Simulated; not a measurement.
`N#CC[SeH]` + H₂O → `OC[SeH]` + `C#N` at 400 K and 1 bar (formal hydrolysis of a C–C bond).

Gas-phase electronic energies from the program, PBE0-D4/def2-TZVP geometries. CBS: MP2 limit from def2 TZ/QZ plus the TZ coupled-cluster correction, frozen cores. This one scheme is used for every species. For Se outer-core shells are correlated without core-valence functions, which leaves a few kJ/mol of doubt a bond. Scalar relativity is left out up to krypton. Each species was taken in one conformer, which may not be the lowest.

```csv
species,CCSD(T)/CBS energy (Eh),H − E (kJ/mol),S (J/(mol·K))
`N#CC[SeH]`,-2533.28529,139.6,334.6
H₂O,-76.37941,69.8,198.6
`OC[SeH]`,-2516.31855,153.9,316.2
`C#N`,-93.32098,56.1,211.9
```

H − E and S are ideal-gas, rigid-rotor, harmonic terms from PBE0-D4/def2-TZVP, for one conformer and one mirror image of each species. 1 Eh = 2625.50 kJ/mol, R = 8.31446 J/(mol·K).

Task: By hand: ΔE, ΔH, ΔS and ΔG.

Result: ΔE = (-2516.31855) + (-93.32098) − (-2533.28529) − (-76.37941) = 0.02517 Eh = 66.1 kJ/mol. Δ(H − E) = 153.9 + 56.1 − 139.6 − 69.8 = 0.6, so ΔH = 66.7 kJ/mol. ΔS = 316.2 + 211.9 − 334.6 − 198.6 = -5.1 J/(mol·K). ΔG = 66.7 − 400 × (-5.1)/1000 = 68.7 kJ/mol.

Task: By hand: the equilibrium constant, and the temperature at which ΔG would vanish if ΔH and ΔS stayed fixed.

Result: log₁₀ K = −ΔG/(RT ln 10) = -9.0. ΔH and −TΔS have one sign here, so there is no such temperature. One of them is within its doubt of zero, so this could turn.

The number of gas molecules stays the same, so ΔS is small and ΔH decides. A doubt of 5 kJ/mol in ΔE shifts log₁₀ K by 0.7 here. Other conformers and mirror images would add mixing entropy, several J/(mol·K) or more a flexible species. These are equilibria of isolated gas molecules and say nothing of rates. Largest T1 diagnostic: 0.014 (customary marks: 0.02 for closed shells, 0.045 for open ones).

Wall times of runs on species here (3 to 7 atoms): PBE0-D4/def2-TZVP relaxation (4 runs), 0.8 to 25 s each; PBE0-D4/def2-TZVP vibrational analysis (4 runs), 0.8 to 93 s each. They ran on 2 threads of Arm Neoverse V2 (where recorded). Some hosts were shared with other jobs. The program was a development build.
